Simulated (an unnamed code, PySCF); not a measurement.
The same groups moved round the core (pyridine hydroxy+boryl). Gas-phase values, no solvent. One relaxed conformer stands for each flexible species; it need not be the lowest. Strings in code marks are SMILES.

Quantity: electronic energy of isomers of C5H6BNO relative to `Bc1cccnc1O`, in eV. The restricted reference of `Bc1cc(O)ccn1`, `Bc1ccc(O)cn1`, `Bc1cccc(O)n1`, `Bc1cccnc1O`, `Bc1cnccc1O` and `Bc1ncccc1O` is unstable towards unrestricted orbitals.

Level 1: frozen-core MP2/cc-pVTZ // B3LYP-D3(BJ)/def2-SVP (unnamed code)
Level 2: SVWN5/6-31G* // B3LYP-D3(BJ)/def2-SVP (PySCF)
Level 3: HF/6-31G* // B3LYP-D3(BJ)/def2-SVP (PySCF)
Level 4: HF/STO-3G // B3LYP-D3(BJ)/def2-SVP (PySCF)

```csv
species,level 2,level 3,level 4
`Bc1cnccc1O`,0.349,0.328,0.259
`Bc1cccc(O)n1`,0.226,0.238,0.183
`Bc1ncccc1O`,0.67,0.75,0.45
`Bc1ccc(O)cn1`,0.57,0.66,0.420
`Bc1cc(O)ccn1`,0.60,0.60,0.45
```

**Question.** What does level 1 give for each, and how far do the other levels lie from it on average?

**Answer.** 
- `Bc1cnccc1O`: 0.315
- `Bc1cccc(O)n1`: 0.115
- `Bc1ncccc1O`: 0.57
- `Bc1ccc(O)cn1`: 0.48
- `Bc1cc(O)ccn1`: 0.46
Mean absolute difference from level 1, which has limits of its own, over these rows (drawn at random from the members that have all these levels): level 2 0.094 eV, level 3 0.126 eV, level 4 0.064 eV.
